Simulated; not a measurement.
Values are calculated unless marked as measured or tabulated.
Species: Pu LXXII. Configuration: [Ar] 3d5.

Code: a radial shooting solver on a logarithmic mesh with Libxc functionals. Model: scalar-relativistic Kohn-Sham, BLYP, spin-polarised, spherical densities, finite nucleus; open shells are filled with parallel spins first (spin-orbit coupling, left out, can overturn this in heavy ions); Fermi nuclear charge, rms radius 5.8948 fm.

Energy parts (eV):
total: -655091.66
kinetic: 799942.32
electron-nucleus: -1523518.08
Hartree: 76288.57
exchange-correlation: -7804.47

Orbitals (lengths in bohr, moments of r in powers of bohr; <r^-3> diverges for s and p1/2; r(max) is where P^2 peaks):
orbital  occ.  eigenvalue (eV)    r(max)  <r^-3>      <r^2>
1s up       1        -127675.8  0.007817       -  0.0002463
1s down     1        -127675.3  0.007817       -  0.0002463
2s up       1        -28411.87   0.04664       -   0.003635
2s down     1        -28381.32   0.04661       -   0.003629
2p up       3        -24393.18   0.04004   52600   0.003272
2p down     3        -24366.68   0.04001   52720   0.003265
3s up       1        -10737.42    0.1294       -    0.02172
3s down     1        -10698.01    0.1295       -    0.02179
3p up       3        -9598.567    0.1315   14290    0.02287
3p down     3        -9560.459    0.1317   14210    0.02295
3d up       5        -8757.008    0.1062    1587    0.01842
3d down     0        -8709.329    0.1064    1582    0.01852

The highest occupied level is 3d up at -8757.0 eV. The density falls to 0.001 e/bohr^3 at r = 0.48 bohr. Summed over all electrons, <r^2> = 0.3005 bohr^2, which gives a Langevin (diamagnetic) susceptibility term of -0.238 x 10^-6 cm^3/mol. The spin density at the nucleus is -389 e/bohr^3 (1s -58, 2s -1029, 3s 698). The electron density at the nucleus is 7.975e+06 e/bohr^3 (large components only). For comparison, the ionisation energy in NIST's Atomic Spectra Database is 8710 eV (theoretical). In exact Kohn-Sham theory the highest level is minus the ionisation energy; the functional's error, spin-orbit coupling or QED terms that a run lacks, the filling of open shells and the uncertainty of a tabulated value can all part the two. Spin moment in Bohr magnetons: 5.

Timing: the run behind this took 0.13 s of wall time on one thread (processor not recorded).
